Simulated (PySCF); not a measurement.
**Frontier levels across methods**

CH9NOSi2.
Numbering: `[CH3:1][N:2]([SiH3:3])[SiH2:4][OH:5]` (hydrogens: H6, H7, H8 on C1; H9, H10, H11 on Si3; H12, H13 on Si4; H14 on O5)

Cartesian coordinates in Å at the PBE0-D3(BJ)/def2-SVP level; atoms count from 1:
```
atom  x, y, z in Å
C1    -0.9157   -1.3162    0.3602
N2    -0.2180   -0.0612    0.1104
Si3   -1.1744    1.3988    0.2221
Si4    1.5093   -0.0365   -0.0889
O5     2.3836    0.2515    1.3001
H6    -1.8296   -1.3984   -0.2544
H7    -1.2186   -1.4337    1.4174
H8    -0.2783   -2.1764    0.1008
H9    -2.3073    1.3506   -0.7557
H10   -1.7739    1.5612    1.5857
H11   -0.2871    2.5593   -0.0740
H12    1.8858    1.0860   -0.9826
H13    1.8632   -1.3771   -0.6510
H14    2.3531   -0.4258    1.9818
```

Basis pcSseg-1 throughout (PySCF), one geometry. Isolated species at its PBE0-D3(BJ)/def2-SVP geometry (one conformer only).

Problem. How do the orbital energies, the gap and the dipole change with the method?

Solution. 
```csv
method,kind,HOMO (eV),LUMO (eV),gap (eV),μ (D),SCF cycles
BLYP,GGA,-5.71,-0.24,5.47,2.13,15
B97-D,GGA,-5.85,-0.19,5.66,2.15,15
PBE,GGA,-5.86,-0.37,5.48,2.15,15
OPBE,GGA,-5.86,-0.11,5.75,2.13,16
KT2,GGA,-5.93,-0.54,5.40,2.08,16
KT3,GGA,-5.95,-0.38,5.57,2.05,15
LDA,LDA,-5.96,-0.65,5.31,2.22,14
BP86,GGA,-5.96,-0.40,5.56,2.17,15
B97-2,global hybrid,-6.94,0.52,7.46,2.19,13
B3LYP,global hybrid,-6.94,0.27,7.21,2.19,13
PBE0,global hybrid,-7.19,0.49,7.68,2.21,13
mPW1PW91,global hybrid,-7.22,0.52,7.74,2.21,13
BHandHLYP,global hybrid,-8.43,1.35,9.78,2.25,13
CAM-B3LYP,range-separated hybrid,-8.53,1.48,10.01,2.22,13
wB97X-D,range-separated hybrid,-9.06,2.28,11.34,2.24,14
LC-wPBE,range-separated hybrid,-9.91,2.70,12.61,2.26,14
HF,Hartree–Fock,-10.46,3.62,14.08,2.35,10
```

The HOMO spans 4.75 eV, from BLYP down to HF, and the gap runs from 5.31 eV (LDA) to 14.08 eV (HF). Over the methods BLYP (0 %), B97-D (0 %), PBE (0 %), OPBE (0 %), KT2 (0 %), KT3 (0 %), LDA (0 %), BP86 (0 %), B97-2 (21 %), B3LYP (20 %), PBE0 (25 %), mPW1PW91 (25 %), BHandHLYP (50 %), HF (100 %), a straight line through the gap against the share of exact exchange rises by 0.86 eV for each 10 % (correlation coefficient 0.999). The dipole ranges from 2.05 D (KT3) to 2.35 D (HF). This basis has no diffuse functions.

The vertical ΔSCF ionisation energy at wB97X-D/def2-SVPD is 9.16 eV; −ε(HOMO) comes closest to it with wB97X-D (9.06 eV).

Run times: 18 timed runs behind this (inputs of 14 atoms) took 5.4 to 37 s of wall time each (median 17 s), on one thread of various Arm Neoverse and Intel Xeon processors. Among them: HF/pcSseg-1 NMR shielding, 5.4 s; BHandHLYP/pcSseg-1 NMR shielding, 12 s; KT3/pcSseg-1 NMR shielding, 17 s; B97-D/pcSseg-1 NMR shielding, 17 s; KT2/pcSseg-1 NMR shielding, 18 s; TDDFT wB97X-D/def2-SVPD, 37 s. Each time covers all that its run computed. The hosts were shared with other jobs.
